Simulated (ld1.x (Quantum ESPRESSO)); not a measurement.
# Nb PAW: all-electron and pseudo phase curves

* Element: Nb (Z = 41)
* Generator: ld1.x (Quantum ESPRESSO) 7.5
* Type: PAW
* Functional: LDA (PZ)
* Relativity: scalar-relativistic
* Frozen core: [Ar] 3d10 4s2
* Valence charge: 11
* Reference configuration: 4p6 4d4 5s0 5p1
* Partial waves: 5s (bound, empty): rcut 2.55, rcutus 2.90 bohr; 5s channel at 2.55 Ry: rcut 2.55, rcutus 2.90 bohr; 4p (bound): rcut 1.95, rcutus 2.30 bohr; 5p (bound): rcut 1.95, rcutus 2.30 bohr; 4d (bound): rcut 2.00, rcutus 2.70 bohr; 4d channel at 1.5 Ry: rcut 2.00, rcutus 2.70 bohr; 4f channel at -0.05 Ry: rcut 2.05, rcutus 2.80 bohr; 4f channel at 1.2 Ry: rcut 2.05, rcutus 2.80 bohr
* Local potential: all-electron potential smoothed inside 2.45 bohr (lloc = -1)
* Core correction: Bessel-smoothed model core inside 2.05 bohr
* Augmentation charge: GAUSS, radius 1.45 bohr

The phase is arctan(r·u′/u) with u = r·R(r), unwrapped; energies in Ry, scanned from -5 to 5 Ry. A pole is an energy at which the radial function vanishes at the test radius. The pseudo phase is shifted by a multiple of π to meet the all-electron one at the reference energy, and phase errors are pseudo minus all-electron; the curves can meet again beyond the range given. Levels narrower than the energy grid can be missing from the lists of poles. n/a: not evaluated, since a narrow level or a reset projector energy made the automatic matching unsafe.

**Question.** For each channel, where are the poles, and over which energies does the pseudopotential scatter like the atom?

**Answer.**

| channel | radius (bohr) | reference energy (Ry) | poles, all-electron | poles, pseudo | unbroken range about the reference energy with phases within 0.05 rad | phase error 1 Ry above the reference energy (rad) |
| --- | --- | --- | --- | --- | --- | --- |
| s | 3.13 | -0.37 | 1.21 | 1.20 | n/a | n/a |
| p | 3.13 | -0.14 | -2.60, 2.15 | -2.60, 2.02 | below 2.9 | -0.007 |
| d | 3.13 | -0.32 | -0.02, 3.95 | -0.03, 3.70 | below 4.4 | -0.002 |
| f | 3.13 | -0.05 | 2.37 | 2.38 | below 3.3 | +0.000 |

Phases in the p channel:

| E (Ry) | all-electron | pseudo |
| --- | --- | --- |
| -5.00 | 1.418 | 1.418 |
| -4.48 | 1.407 | 1.407 |
| -3.96 | 1.394 | 1.394 |
| -3.44 | 1.374 | 1.373 |
| -2.92 | 1.323 | 1.323 |
| -2.40 | -1.744 | -1.745 |
| -1.88 | -1.810 | -1.810 |
| -1.36 | -1.869 | -1.869 |
| -0.84 | -1.969 | -1.970 |
| -0.32 | -2.215 | -2.215 |
| 0.20 | -3.176 | -3.178 |
| 0.72 | -4.263 | -4.269 |
| 1.24 | -4.545 | -4.553 |
| 1.76 | -4.659 | -4.671 |
| 2.28 | -4.728 | -4.748 |
| 2.80 | -4.784 | -4.824 |
| 3.32 | -4.843 | -4.942 |
| 3.84 | -4.926 | -5.358 |
| 4.36 | -5.093 | -7.267 |
| 4.88 | -5.712 | -7.661 |

Run time: the run behind this needed 1.1 s on one thread (processor not recorded).
